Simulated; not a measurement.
Born–Oppenheimer molecular dynamics of H9NOSi2 (13 atoms, charge 0, multiplicity 1). It starts at the highest image of a converged band. Of that band: Neighbouring images differ by up to 2.3 eV, so the band resolves the path poorly. A vibrational analysis at the climbing image gives one clearly imaginary mode, 1392i cm⁻¹: a first-order saddle point.

Level of theory: RKS B3LYP-D4/6-31G*.

```yaml
ensemble: NVE (velocity Verlet)
time_step: 0.5 fs
steps_asked: 200
starting_velocities_drawn_for: 300 K
seed: 4469
```

First frame:

```xyz
13
Properties=species:S:1:pos:R:3
Si 0.069 -0.305 -0.011
O -0.449 -1.060 1.736
Si -1.434 -0.566 2.990
H -2.773 -1.202 2.854
H -0.826 -0.984 4.280
H -1.610 0.913 2.993
H 1.026 -0.063 -1.141
H -0.305 1.061 0.435
N -1.006 -1.379 -0.796
H -1.700 -1.934 -0.317
H -0.896 -1.608 -1.774
H 1.488 -0.748 0.904
H 0.799 -0.974 1.575
```

(1) What does the run give?

(2) What happens to the structure?

(3) How do temperature and energy run in time?

Results:

(1) All steps were run.

```yaml
steps_done: 200
time_covered: 100 fs
mean_temperature_over_the_second_half: 1587 K
spread_of_the_potential_energy_over_the_second_half: 18.2 meV per atom
mean_potential_energy_of_the_second_half_above_the_start: -140.7 meV per atom
```

The conserved energy stayed within 0.14 meV per atom of its start (net change 0.019 meV per atom), so the integration is sound. The kinetic energy rose, since the run started high on the potential surface and went downhill. It ends in pieces (H2 + H7NOSi2), so much of that is their flight and rotation, not heat. A run of 0.1 ps of so small a system gives no equilibrium averages. The orbitals stay closed-shell, which can raise the energy where a bond breaks towards radicals; this wasn't checked here.

(2) Between its relaxed ends the band would form Si1–H12, O2–H13 and break Si1–O2, H12–H13. These pairs go: Si1–H12 1.75 → 11.79 Å, O2–H13 1.26 → 11.96 Å, Si1–O2 1.97 → 1.53 Å, H12–H13 0.99 → 0.76 Å. In the last frame they stand as before the step (other bonds may differ from the relaxed reactants and products). It ends as H2 + H7NOSi2. Pairs count as bonded within 1.25 times the sum of covalent radii (0.12 Å more for H–H). Another seed would give other details.

(3) 
```
time (fs)  T (K)  potential energy less start (eV)  conserved less start (meV/atom)
      0.0    300                             0.000                             0.00
      8.0    218                             0.117                             0.08
     16.0    927                            -0.891                             0.03
     24.0   1605                            -1.855                             0.05
     32.0   1669                            -1.945                             0.05
     40.0   1299                            -1.419                             0.07
     48.0   1682                            -1.965                             0.02
     56.0   1665                            -1.940                             0.02
     64.0   1284                            -1.398                             0.05
     72.0   1482                            -1.680                             0.06
     80.0   1599                            -1.846                             0.08
     88.0   1801                            -2.134                             0.04
     96.0   1548                            -1.774                             0.04
```

Time of the run: 6.3 min on 2 threads of Arm Neoverse V2 (shared host), peak memory 0.18 GiB.
